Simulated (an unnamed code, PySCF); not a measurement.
Process, species as SMILES: CO[Si](N)(OC)OC + 7 [H][H] (H2) -> 3 C (CH4) + N (NH3) + 3 O (H2O) + [SiH4] (SiH4)
Structures are relaxed separately at B3LYP-D3(BJ)/def2-TZVP in the unnamed code, one conformer each, not searched for the lowest. Frequencies are from the unnamed code or PySCF.

Quantity: energy of full hydrogenation (enthalpy at 298 K, with B3LYP-D3(BJ) rigid-rotor harmonic-oscillator terms), in eV. Valence correlation only, unless marked. No spin-orbit coupling. No relativistic terms. Basis-set limits of correlation are two-point, X^-3; Hartree-Fock from the larger set. [CCSD(T)-MP2]/basis is that difference in the basis named.

| level | program | energy of full hydrogenation (eV) |
|---|---|---|
| PBE-D4/def2-TZVPD | unnamed code + dftd4 | 0.06 |
| r2SCAN-D4/def2-TZVPD | unnamed code + dftd4 | 0.47 |
| LC-wPBE-D3(BJ)/def2-TZVPD | unnamed code + dftd3 | ___ |
| wB97M-V/def2-TZVPD | unnamed code | ___ |
| RI-MP2/CBS(cc-pV(T+d)Z,cc-pV(Q+d)Z)+[CCSD(T)-MP2]/cc-pV(T+d)Z | unnamed code | 0.21 |

### Question
Some entries are withheld; supply them.

### Answer

- LC-wPBE-D3(BJ)/def2-TZVPD, energy of full hydrogenation (eV): 0.12
- wB97M-V/def2-TZVPD, energy of full hydrogenation (eV): 0.28
